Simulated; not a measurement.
Gas-phase electronic energies from the program, PBE0-D4/def2-TZVP geometries. CCSD(T)/CBS is the MP2 limit (def2-TZVPP, def2-QZVPP) plus CCSD(T) − MP2 in def2-TZVPP, frozen cores. DFT in def2-TZVPP. B3LYP here is the variant with VWN-RPA as its local correlation; programs differ in this. Scalar relativity is left out up to krypton.

`[ZnH][C]1=C[SiH2]1` + `[AlH2][SiH2][SiH3]` → `[AlH2][SiH2][ZnH]` + `[SiH3]C1=C[SiH2]1`  (redistribution)

```json
{"level": "PBE-D4", "ΔE (eV)": "-0.27"}
{"level": "r2SCAN-D4", "ΔE (eV)": "-0.28"}
{"level": "B3LYP", "ΔE (eV)": "-0.33"}
{"level": "CCSD/def2-TZVPP", "ΔE (eV)": "-0.26"}
```

(1) What does CCSD(T)/CBS give? (Best estimate.)

Largest T1 diagnostic among the species: 0.015.

Results:

(1) The program gave: -0.29 eV. The listed levels differ from it by 0.02, 0.01, -0.04, 0.03 eV.

In def2-TZVPP, CCSD(T) changes the Hartree–Fock value by +0.14 eV (the triples alone add +0.02 eV) and MP2 changes it by +0.14 eV.

CCSD(T)/CBS has its own doubt, a few kJ/mol, so smaller differences from it don't rank the levels.

Wall-clock times of runs on species here (8 to 10 atoms): PBE-D4/def2-TZVPP single point (4 runs), 2.2 to 3.1 s each; PBE0-D4/def2-TZVP vibrational analysis (3 runs), 93 s to 2.5 min each. They ran on 2 to 4 threads of various AMD EPYC, Arm Neoverse and Intel Xeon processors. The hosts were shared with other jobs. The program was a development build.
